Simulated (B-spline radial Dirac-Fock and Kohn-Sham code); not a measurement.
Method: independent-particle rates on relativistic LDA orbitals of the hole state (multipoles up to L = 3, Coulomb Auger matrix elements, transition energies from Dirac-Fock). Computed with a radial finite-basis atomic code. Free neutral atoms.

Question: Order these holes by fluorescence yield, smallest first.
A. Pd L3 (2p3/2)
B. Co L2 (2p1/2)
C. Mt M4 (3d3/2)
D. Nd K (1s)
E. Ce M4 (3d3/2)

Answer: E (0.00122), B (0.00668), A (0.0526), C (0.0899), D (0.921).
